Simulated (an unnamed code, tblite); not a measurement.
Removing and adding an electron: AlMe2(OtBu) (C₆H₁₅AlO). Charge 0, multiplicity 1. Geometry: r2SCAN-D4/def2-SVP. The unnamed code, gas phase; energy differences of separate SCF runs; the oxidised species was run as a doublet alone; the reduced species was run as a doublet alone.

```tsv
atom	x (Å)	y (Å)	z (Å)
Al1	-1.574	0.459	-0.620
C2	-2.852	-0.961	-1.035
H3	-3.751	-0.599	-1.561
H4	-3.195	-1.461	-0.112
H5	-2.394	-1.751	-1.655
C6	-1.953	2.365	-0.828
H7	-1.184	2.863	-1.444
H8	-1.937	2.880	0.149
H9	-2.934	2.568	-1.289
O10	-0.057	0.012	-0.031
C11	1.202	-0.352	0.463
C12	1.056	-1.646	1.271
C13	2.142	-0.571	-0.727
C14	1.725	0.779	1.355
H15	2.022	-1.976	1.683
H16	0.355	-1.492	2.107
H17	0.656	-2.449	0.631
H18	1.748	-1.366	-1.379
H19	3.151	-0.861	-0.394
H20	2.223	0.355	-1.319
H21	1.030	0.952	2.192
H22	1.803	1.712	0.775
H23	2.717	0.540	1.770
```

The xTB rows come from tblite. Correlated methods freeze 12 core orbitals.

```
             level  −HOMO (eV)  vertical IE (eV)  −LUMO (eV)  vertical EA (eV)  HOMO–LUMO gap (eV)  IE − EA (eV)
          GFN1-xTB       10.77             13.44        5.77              3.11                5.00         10.32
  PBE-D4/def2-TZVP        5.77              8.39        0.72                 –                5.05             –
PBE-QIDH/def2-TZVP           –              9.45           –                 –                   –             –
```

Q: Estimate the rows for GFN2-xTB, PBE0-D4/def2-SVP, PBE0-D4/def2-TZVP.

A: 
```tsv
level	−HOMO (eV)	vertical IE (eV)	−LUMO (eV)	vertical EA (eV)	HOMO–LUMO gap (eV)	IE − EA (eV)	remarks
GFN2-xTB	9.75	12.61	5.45	2.82	4.30	9.79	–
PBE0-D4/def2-SVP	7.05	–	-0.21	-1.62	7.26	–	HOMO above zero (-1 doublet)
PBE0-D4/def2-TZVP	7.13	8.83	-0.07	–	7.20	–	–
```

Run but left out: PBE-D4/def2-SVP (charge -1 doublet: an occupied level 0.09 eV above an empty one).   A HOMO above zero means that the electron is unbound at that level or that self-interaction error raises the level; the energy of removing that electron tells which. Raw xTB energy differences between charge states are shifted by several eV; the methods need an empirical correction for them. Sets without diffuse functions give affinities that are too small. A negative affinity means that the extra electron isn't bound; its size then hangs on the basis.

Run times (inputs of 23 atoms): wall time on Intel Xeon Platinum 8488C. PBE-D4/def2-TZVP single point in the unnamed code (2 runs), 3.5 to 8 s each on 4 threads; PBE0-D4/def2-SVP single point in the unnamed code (2 runs), 2.5 to 11 s each on 4 threads; PBE0-D4/def2-TZVP single point in the unnamed code (2 runs), 6 to 29 s each on 4 threads. The times give a sense of scale, and aren't a controlled comparison. The hosts were shared with other jobs. The unnamed code was a development build.
